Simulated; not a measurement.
Reaction (hydrogenolysis of the Si–C bond): `B[SiH](C)[SiH3]` + H₂ → `B[SiH2][SiH3]` + CH₄

Gas-phase electronic energies from the program, PBE0-D4/def2-TZVP geometries. CCSD(T)/CBS is the MP2 limit (def2-TZVPP, def2-QZVPP) plus CCSD(T) − MP2 in def2-TZVPP, frozen cores. This one scheme is used for every species. Functionals use def2-TZVPP.

```tsv
level	ΔE (kJ/mol)
BLYP-D4	-31.1
ωB97M-V	-31.9
```

Task: What does CCSD(T)/CBS give? (Estimate.)

Result: The calculation gave: -31.6 kJ/mol. The listed levels differ from it by 0.5, -0.3 kJ/mol.

Largest T1 diagnostic among the species: 0.014.

The D4 term adds +9.6 kJ/mol with B3LYP and +5.4 kJ/mol with PBE0; it sums over pairs of atoms, weighted by their polarisabilities, and B3LYP, whose exchange is more repulsive, gets the larger term. From BLYP to BHLYP (50 % exact exchange), in def2-TZVPP and without D4, ΔE moves by −3.7 kJ/mol.

B3LYP here is the variant with VWN-RPA as its local correlation; programs differ in this.

CCSD(T)/CBS has its own doubt, a few kJ/mol and more with outer-core shells, so smaller differences from it don't rank the levels.

Wall times of runs on species here (2 to 13 atoms): BLYP-D4/def2-TZVPP single point (4 runs), 0.1 to 2.8 s each; PBE0-D4/def2-TZVP vibrational analysis (4 runs), 0.15 s to 2.6 min each. They ran on 2 to 4 threads of Arm Neoverse V1 (where recorded). Some hosts were shared, and the program was a development build.
